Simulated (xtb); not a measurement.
xtb input:

```bash
xtb mol.xyz --gfn 1 --sp --chrg 0 --uhf 0
```
mol.xyz:
```
4

Zr     0.03250275    -0.07029494    -0.15570590
O     -1.36755134    -1.07308822     0.15021540
F     -0.45315438     1.79110751    -0.44991661
F      1.52429891    -0.52482938     1.00841802
```

Predict the final energy.

-16.49961 Eh (GFN1-xTB).
